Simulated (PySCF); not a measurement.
# Finite-field polarisability of Ag²⁺ (silver, charge +2)

[Kr] 4d9, 2D determinant. Computed with PySCF 2.14 in ANO-RCC-VTZP, with scalar relativity by spin-free X2C-1e. Frozen: [Kr]. Energy changes in a uniform field (μhartree):

```csv
axis,F (au),HF,MP2,CCSD,CCSD(T)
x,0.0063,-99.296,-104.959,-104.136,-104.818
x,0.0126,-397.842,-421.350,-418.028,-420.842
z,0.0061,-100.346,-106.557,-105.596,-106.405
z,0.0122,-401.451,-426.314,-422.466,-425.705
```

By symmetry the remaining axis equals x.

Derive α along x at CCSD(T) from the two fields.

With ΔE = −αF²/2 − γF⁴/24, α = −(16 ΔE(F) − ΔE(2F))/(6F²) = 5.275 bohr³.

And the mean polarisability at each level?

The components xx, yy, zz at CCSD(T) are 5.275, 5.275, 5.719, the third axis being equal by symmetry to one of the two computed. Means: HF 5.132, MP2 5.431, CCSD 5.386, CCSD(T) 5.423 bohr³.

The basis has no added diffuse functions, which lowers α.
